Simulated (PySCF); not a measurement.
Ranking problems on computed properties.

Species are written as SMILES; each is one conformer at its optimised geometry, gas phase, non-relativistic unless stated; the electronic structure was computed with PySCF and density fitting.

The conformers computed, where there is a choice (atom-mapped SMILES and torsion angles):
- `[CH3:1][PH:2][c:3]1[cH:4][cH:5][cH:6][cH:7][c:8]1[PH2+:9][CH3:10]`: C1–P2–C3–C4 -64°, C7–C8–P9–C10 -102°
- `[NH2:1][CH2:2][c:3]1[cH:4][cH:5][cH:6][cH:7][c:8]1[Cl:9]`: N1–C2–C3–C4 -101°, H–N1–C2–C3 -64°, H–N1–C2–C3 55°
- `[CH:1]#[C:2][P@:3](=[S:4])([C:5]([CH3:6])=[O:7])[CH:8]1[CH2:9][CH2:10]1`: C2–P3–C5–C6 65°, C2–P3–C8–C9 -90°
- `[CH3:1]/[N:2]=[CH:3]\[CH2:4][NH:5][CH2:6][SiH2:7][C:8]#[N:9]`: N2–C3–C4–N5 169°, C3–C4–N5–C6 -69°, C4–N5–C6–Si7 -170°, N5–C6–Si7–C8 62°
- `[CH3:1][c:2]1[cH:3][cH:4][cH:5][c:6]([P@@:7]([CH3:8])(=[O:9])[OH:10])[cH:11]1`: C5–C6–P7–C8 -114°, H–O10–P7–C6 -111°
- `[CH3:1][CH:2]([CH3:3])[O:4]/[CH:5]=[CH:6]\[SiH2:7][S:8][SiH3:9]`: C1–C2–O4–C5 156°, C2–O4–C5–C6 -176°, C5–C6–Si7–S8 -85°, C6–Si7–S8–Si9 52°
- `[CH3:1][c:2]1[n:3][cH:4][cH:5][c:6]([CH:7]2[CH2:8][CH2:9]2)[p:10]1`: C5–C6–C7–C8 -144°
- `[CH3:1][c:2]1[cH:3][n:4][cH:5][p:6][c:7]1[CH:8]1[CH2:9][CH2:10]1`: P6–C7–C8–C9 -34°
- `[CH3:1][P:2]([CH3:3])[c:4]1[cH:5][cH:6][cH:7][cH:8][c:9]1[PH3+:10]`: C1–P2–C4–C5 53°

Task: Rank by smallest rotational constant, highest first (GFN2-xTB).
A. `C#C[P@](=S)(C(C)=O)C1CC1`
B. `NCc1ccccc1Cl`
C. `CPc1ccccc1[PH2+]C`
D. `c1cc([P@@](=O)(O)C)cc(c1)C`
E. `C/N=C\CNC[SiH2]C#N`

Result: B (0.831 GHz), A (0.773 GHz), C (0.590 GHz), D (0.532 GHz), E (0.431 GHz).

Task: By how much do the two ends of that ranking differ?

Result: By 0.400 GHz, between `NCc1ccccc1Cl` and `C/N=C\CNC[SiH2]C#N`.

Task: Rank by dipole moment, highest first (PBE0/pcSseg-1 at GFN2-xTB geometries).
A. `Cc1nccc(C2CC2)p1`
B. `Cc1cncpc1C1CC1`
C. `NCc1ccccc1Cl`
D. `CC(C)O/C=C\[SiH2]S[SiH3]`
E. `Cc1cccc([P@@](C)(=O)O)c1`

Result: D (4.75 D), E (3.39 D), B (3.15 D), C (2.31 D), A (2.08 D).

Task: By how much do the two ends of that ranking differ?

Result: By 2.67 D, between `CC(C)O/C=C\[SiH2]S[SiH3]` and `Cc1nccc(C2CC2)p1`.

Task: Rank by HOMO–LUMO gap, lowest first (PBE0/pcSseg-1 at GFN2-xTB geometries).
A. `NCC1=CC=CC=C1Cl`
B. `C#C[P@](=S)(C(C)=O)C1CC1`
C. `Cc1nccc(C2CC2)p1`
D. `c1cccc(c1[PH2+]C)PC`
E. `c1ccc([P@](C)(O)=O)cc1C`
F. `c1cccc(c1P(C)C)[PH3+]`
G. `CC(C)O/C=C\[SiH2]S[SiH3]`

Result: B (4.96 eV), C (5.18 eV), F (5.85 eV), D (5.96 eV), A (6.18 eV), G (6.33 eV), E (6.50 eV).

Task: Rank by HOMO energy, highest first (PBE0/pcSseg-1 at GFN2-xTB geometries).
A. `C/N=C\CNC[SiH2]C#N`
B. `CC1=NC=CC(C2CC2)=P1`
C. `Cc1cccc([P@@](C)(=O)O)c1`
D. `NCC1=CC=CC=C1Cl`

Result: A (-6.56 eV), D (-6.77 eV), B (-6.87 eV), C (-7.36 eV).

Task: By how much do the two ends of that ranking differ?

Result: By 0.80 eV, between `C/N=C\CNC[SiH2]C#N` and `Cc1cccc([P@@](C)(=O)O)c1`.

Cost: 9 timed runs behind this (PBE0/pcSseg-1 NMR shielding; inputs of 17 to 23 atoms) took 26 s to 2.5 min of wall time each (median 60 s), on one thread of various Arm Neoverse and Intel Xeon processors (where recorded). Some hosts were shared with other jobs, which can slow a run.
